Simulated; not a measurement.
Reactions of `CCCCF`.

Computed with an electronic-structure code on PBE0-D4/def2-TZVP structures; ΔE is electronic, products minus reactants. CCSD(T)/CBS is the MP2 limit (def2-TZVPP, def2-QZVPP) plus CCSD(T) − MP2 in def2-TZVPP, frozen cores. This one scheme is used for every species. def2 core potentials past Kr. For Mo outer-core shells are correlated without core-valence functions, which leaves a few kJ/mol of doubt a bond. Each species was taken in one conformer, which may not be the lowest.

(1) Order these by ΔE at CCSD(T)/CBS, lowest first. (An estimate is asked.)
A. `CCCCF` + `[NH]=[Mo](=[NH])([NH2])[OH]` → `C[O][Mo](=[NH])(=[NH])[NH2]` + `CCCF`
B. `CCCCF` + H₂O → `CCCCO` + H–F
C. `CCCCF` → `CCC` + `[CH]F`
D. `CCCCF` + H₂O → `CCCO` + `CF`
E. `CCCCF` + `OCF` → `FCCCOCF` + CH₄
F. `CCCCF` → `CC(C)CF`

Largest T1 diagnostic: 0.022, for `[NH]=[Mo](=[NH])([NH2])[OH]`.

## Answers

(1) F (-0.05 eV), B (+0.07 eV), E (+0.25 eV), A (+0.52 eV), D (+0.67 eV), C (+3.89 eV).

Wall times of runs on species here: PBE0-D4/def2-TZVP vibrational analysis (13 runs), 0.8 s to 3.7 min each. They ran on 2 to 4 threads of Arm Neoverse V1 or Intel Xeon Platinum 8175M (where recorded). Some shared hosts; development build.
